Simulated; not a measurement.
Coulomb parameter of the 5f shell of the einsteinium ion Es2+ in the model configuration [Rn] 5f10 7s1, as a second difference U = [E(n + 0.5) + E(n - 0.5) - 2 E(n)] / (0.5)^2 with all orbitals relaxed. "Bare": the charge of the atom changes with n. "Screened": the 7s shell takes up the change at fixed total charge, which measures U(5f,5f) + U(7s,7s) - 2 U(5f,7s). Method: Dirac Kohn-Sham, PBE, spin-unpolarised, spherical densities, point nucleus; open shells are shared between the two j in proportion to 2j + 1; computed with a radial shooting solver on a logarithmic mesh with Libxc functionals.

| case | configuration | E - E(n) (eV) |
|---|---|---|
| start | [Rn] 5f10 7s1 | 0.000 |
| bare +0.5 | [Rn] 5f10.5 7s1 | -10.581 |
| bare -0.5 | [Rn] 5f9.5 7s1 | 14.239 |
| screened +0.5 | [Rn] 5f10.5 7s0.5 | -3.149 |
| screened -0.5 | [Rn] 5f9.5 7s1.5 | 4.269 |

U(bare) = 14.633 eV, U(screened by 7s) = 4.480 eV.

Time and hardware: 5 timed runs behind this took 0.23 to 0.24 s of wall time each (median 0.24 s), on one thread (processor not recorded).
